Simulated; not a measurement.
Final energies of [InCl2]+ ([Cl][In+][Cl]) in kcal/mol relative to the state "singlet", each level at its own relaxed geometry (unnamed code in def2-TZVP with def2 ECPs; open shells unrestricted; singlets unrestricted at PBE, unrestricted at r2SCAN, unrestricted at B3LYP (VWN5), unrestricted at PBE0). An optimiser finds the nearest stationary point, so a lower structure may exist.

The multiplicity alone is fixed; the levels may sit in different spatial states of the open shells.

The structure taken as zero, at PBE0/def2-TZVP with def2 ECPs:

```xyz
3

In     0.0000     0.0000     0.0000
Cl     1.5565     0.3792    -1.5128
Cl    -1.5564    -0.3792     1.5129
```
Charge +1, spin multiplicity 1.

```tsv
state	ends at PBE0 as	PBE	r2SCAN	B3LYP (VWN5)	PBE0
triplet	bonds of the start, bent, 69°, with the ligands Cl···Cl only 2.74 Å apart (C2v)	48.0	49.1	49.5	53.3
singlet	bonds of the start, linear (D∞h)	0.0	0.0	0.0	0.0
```

Spin–orbit coupling is left out, which matters for heavy atoms.
